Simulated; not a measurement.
`[NH2][Ta](=[S])([Cl])[Cl]` + NH₃ → `[NH2][Ta]([NH2])(=[S])[Cl]` + HCl at 700 K and 1 bar (ligand exchange at a Ta–Cl bond).

Program: an electronic-structure code. Geometries: PBE0-D4/def2-TZVP. ΔE: electronic, gas phase. CBS: MP2 limit from def2 TZ/QZ plus the TZ coupled-cluster correction, frozen cores. This one scheme is used for every species. Elements past krypton have def2 core potentials. For Ta outer-core shells are correlated without core-valence functions, which leaves a few kJ/mol of doubt a bond. One conformer a species, not always the lowest.

| species | CCSD(T)/CBS energy (Eh) | H − E (kJ/mol) | S (J/(mol·K)) |
| --- | --- | --- | --- |
| `[NH2][Ta](=[S])([Cl])[Cl]` | -1430.35946 | 150.5 | 485.7 |
| NH₃ | -56.50880 | 116.9 | 226.5 |
| `[NH2][Ta]([NH2])(=[S])[Cl]` | -1026.46020 | 223.1 | 507.3 |
| HCl | -460.38127 | 38.4 | 211.8 |

H − E and S are ideal-gas, rigid-rotor, harmonic terms from PBE0-D4/def2-TZVP, for one conformer and one mirror image of each species. 1 Eh = 2625.50 kJ/mol, R = 8.31446 J/(mol·K).

Task: By hand: ΔE, ΔH, ΔS and ΔG.

Result: ΔE = (-1026.46020) + (-460.38127) − (-1430.35946) − (-56.50880) = 0.02679 Eh = 70.3 kJ/mol. Δ(H − E) = 223.1 + 38.4 − 150.5 − 116.9 = -5.9, so ΔH = 64.4 kJ/mol. ΔS = 507.3 + 211.8 − 485.7 − 226.5 = 6.9 J/(mol·K). ΔG = 64.4 − 700 × (6.9)/1000 = 59.6 kJ/mol.

Task: By hand: the equilibrium constant, and the temperature at which ΔG would vanish if ΔH and ΔS stayed fixed.

Result: log₁₀ K = −ΔG/(RT ln 10) = -4.4. ΔG = 0 at ΔH/ΔS = 9333 K, far beyond where these terms or the molecules hold.

The number of gas molecules stays the same, so ΔS is small and ΔH decides. A doubt of 5 kJ/mol in ΔE shifts log₁₀ K by 0.4 here. Other conformers and mirror images would add mixing entropy, several J/(mol·K) or more a flexible species. These are equilibria of isolated gas molecules and say nothing of rates. Largest T1 diagnostic: 0.020 (customary marks: 0.02 for closed shells, 0.045 for open ones).

Wall times of runs on species here (2 to 9 atoms): PBE0-D4/def2-TZVP relaxation (4 runs), 0.65 to 27 s each; PBE0-D4/def2-TZVP vibrational analysis (4 runs), 1.5 s to 2.5 min each. They ran on 2 to 4 threads of AMD EPYC 7R13 (where recorded). Some hosts were shared with other jobs. The program was a development build.
